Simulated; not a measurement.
H$_{4}$Al$_{2}$Cl$_{4}$N$_{2}$, singlet, geometry from GFN2-xTB (such geometries of metal compounds can be far from the true shape). Base run: BLYP/6-31G.

Here is a job for the program.
Input:
```yaml
crystal:
  periodic: [false, false, false]
  atoms:
    - {symbol: Al, position_ang: [1.40360769, -0.05099675, -0.00351083]}
    - {symbol: Al, position_ang: [-1.40345705, 0.05111296, 0.02057478]}
    - {symbol: N, position_ang: [0.05092467, 1.39002055, 0.04211067]}
    - {symbol: H, position_ang: [0.06737732, 2.02949774, -0.75144030]}
    - {symbol: H, position_ang: [0.07950776, 1.97980361, 0.87298077]}
    - {symbol: Cl, position_ang: [2.36981653, -0.07336495, 1.78020033]}
    - {symbol: Cl, position_ang: [2.22593445, -0.09407221, -1.85641160]}
    - {symbol: N, position_ang: [-0.05000619, -1.38931201, 0.06192980]}
    - {symbol: H, position_ang: [-0.08038873, -2.03953521, -0.72242445]}
    - {symbol: H, position_ang: [-0.06384576, -1.96772137, 0.90113016]}
    - {symbol: Cl, position_ang: [-2.33802841, 0.09788747, 1.82059530]}
    - {symbol: Cl, position_ang: [-2.25837189, 0.06904878, -1.81793466]}
basis:
  gaussian:
    orbitals: 6-31G
hamiltonian:
  xc: blyp
```

Variants of this job, named by their change:

```
change                                         E (Eh)  core-seconds (rough)
----------------------------------------  -----------  --------------------
base                                      -2437.69057                     4
functional = pbe; dispersion = d3bj       -2436.61523                     4
functional = pbe0; dispersion = d4        -2436.83028                     5
functional = blyp; dispersion = d4        -2437.73158                     4
functional = b3lyp; dispersion = d3bjatm  -2437.89143                     5
functional = pbe; dispersion = d4         -2436.61641                     4
functional = B2PLYP                       -2436.64752                    10
functional = SVWN5                        -2428.83597                     3
functional = BHLYP                        -2437.71156                     5
functional = b3lyp                        -2437.85669                     6
functional = b3lyp5                       -2437.42809                     5
functional = pbe0; dispersion = d3bjatm   -2436.83060                     5
functional = wB97M-V                      -2437.63191                    20
```

Totals shift with the method and basis; they matter in differences.
